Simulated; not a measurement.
Isoelectronic series with 17 electrons, each ion in its NIST ground configuration. Method: scalar-relativistic Kohn-Sham, r2SCAN, spin-polarised, spherical densities, finite nucleus; open shells are filled with parallel spins first (spin-orbit coupling, left out, can overturn this in heavy ions); meta-GGA in the generalised Kohn-Sham scheme; Fermi nuclear charge, rms radius of each element as measured or else 0.836 A^(1/3) + 0.57 fm; computed with a radial shooting solver on a logarithmic mesh with Libxc functionals. Total energies (hartree) and mean radii <r> (bohr):

ion    configuration  E (hartree)  3p down   3p up  3s down
Sn33+   [Ne] 3s2 3p5  -5343.55906   0.2992  0.2989   0.3074
Cs38+   [Ne] 3s2 3p5   -6590.4354   0.2655  0.2653   0.2728
Nd43+   [Ne] 3s2 3p5   -7983.4848   0.2384  0.2382   0.2445
Tb48+   [Ne] 3s2 3p5   -9529.1542   0.2160  0.2159   0.2210
Yb53+   [Ne] 3s2 3p5  -11235.0064   0.1972  0.1971   0.2011
Re58+   [Ne] 3s2 3p5  -13110.1959   0.1812  0.1811   0.1839
Hg63+   [Ne] 3s2 3p5  -15165.3474   0.1674  0.1674   0.1690
At68+   [Ne] 3s2 3p5  -17413.3668   0.1554  0.1553   0.1557
Th73+   [Ne] 3s2 3p5  -19869.1596   0.1447  0.1447   0.1438
Am78+   [Ne] 3s2 3p5  -22552.3063   0.1353  0.1352   0.1331
Fm83+   [Ne] 3s2 3p5  -25487.0395   0.1268  0.1268   0.1233
Db88+   [Ne] 3s2 3p5  -28701.1676   0.1192  0.1191   0.1143
Ds93+   [Ne] 3s2 3p5  -32231.9063   0.1122  0.1122   0.1059

Run times: 13 timed runs behind this needed 0.12 to 0.15 s of wall time each (median 0.14 s), on one thread (processor not recorded).
